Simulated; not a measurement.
Saddle point of CH$_{8}$AsBO$_{2}$, singlet (CH₅BO₂ ([CH3][B]([OH])[OH]) + AsH₃ → BAsH₄O₂ ([OH][B]([OH])[AsH2]) + CH₄; bonds formed: B1–As6, C2–H5; bonds broken: B1–C2, H5–As6), PBE0-D4/def2-TZVP structure:

```
13
angstrom
B -0.4285 -0.0964 -0.4170
C 0.0810 -0.8374 1.1216
O -0.0849 -0.9133 -1.5067
O -1.7316 0.3563 -0.1652
H 0.5422 0.2963 0.3836
As 0.8836 1.7335 -0.8608
H -0.0349 -0.2616 2.0397
H -0.7413 -1.5571 1.0693
H 1.0327 -1.3652 1.0939
H -0.6645 -1.6767 -1.5701
H -2.1155 0.7692 -0.9420
H 2.2846 1.1492 -0.7518
H 0.9770 2.4034 0.5053
```

Energies are electronic, without zero-point energy. Barriers and step energies count from the start structure reached by relaxing down the imaginary mode; all methods use the PBE0-D4 structures, on which another method's saddle can fall below an end. Program: an electronic-structure code. Basis: def2-TZVPP, with def2-QZVPP for the basis limit. Cores are frozen in the correlated methods. Filled d shells of the heavier atoms are correlated. The def2 sets are not built for correlating such inner shells, so the correlated values are less sure here. B3LYP uses VWN-RPA correlation. Extrapolation: Hartree–Fock as exp(−7.88 √X), correlation as X^−2.97.

```json
{"method": "SPW92", "barrier (eV)": "1.660", "step energy (eV)": "-0.005"}
{"method": "PBE-D4", "barrier (eV)": "?", "step energy (eV)": "-0.078"}
{"method": "BLYP-D4", "barrier (eV)": "?", "step energy (eV)": "-0.050"}
{"method": "r2SCAN-D4", "barrier (eV)": "2.139", "step energy (eV)": "-0.058"}
{"method": "B97M-V", "barrier (eV)": "2.383", "step energy (eV)": "0.015"}
{"method": "PBE0-D4", "barrier (eV)": "2.163", "step energy (eV)": "-0.055"}
{"method": "B3LYP-D4", "barrier (eV)": "2.393", "step energy (eV)": "-0.031"}
{"method": "r2SCAN0-D4", "barrier (eV)": "2.272", "step energy (eV)": "-0.042"}
{"method": "BHLYP-D4", "barrier (eV)": "2.650", "step energy (eV)": "-0.006"}
{"method": "CAM-B3LYP-D4", "barrier (eV)": "?", "step energy (eV)": "0.006"}
{"method": "wB97X-V", "barrier (eV)": "2.469", "step energy (eV)": "-0.027"}
{"method": "wB97M-V", "barrier (eV)": "2.435", "step energy (eV)": "-0.012"}
{"method": "B2PLYP", "barrier (eV)": "2.459", "step energy (eV)": "-0.037"}
{"method": "PBE-QIDH", "barrier (eV)": "2.306", "step energy (eV)": "-0.052"}
{"method": "RPA on PBE", "barrier (eV)": "2.431", "step energy (eV)": "-0.040"}
{"method": "HF", "barrier (eV)": "3.385", "step energy (eV)": "0.039"}
{"method": "MP2", "barrier (eV)": "2.262", "step energy (eV)": "-0.086"}
{"method": "CCSD", "barrier (eV)": "2.588", "step energy (eV)": "-0.024"}
{"method": "CCSD(T)", "barrier (eV)": "2.425", "step energy (eV)": "-0.046"}
```

Q: Fill in the withheld barriers. (To be estimated.)

A: The calculation gives: BLYP-D4 2.247; PBE-D4 1.969; CAM-B3LYP-D4 2.522 eV. Each is the energy of the saddle less that of the start structure, by the same method.

For comparison, the barrier by CCSD(T) at an estimated basis limit (MP2 extrapolated from triple and quadruple zeta, plus CCSD(T) − MP2 in triple zeta) is 2.402 eV.

T1 diagnostic: at most 0.012.

Labels in which every atom is bracketed show which atoms are joined, not bond orders.

For scale, one of the runs: CCSD(T)/def2-TZVPP, 284 basis functions, launched by `dft run in.yaml --threads 8 --pin off --events-out ev --progress --plain --max-ram 19148MiB`. Time: 4.9 min of wall clock on 8 CPU threads of an Arm Neoverse V1; the host was shared. Peak host memory: 8.7 GiB.
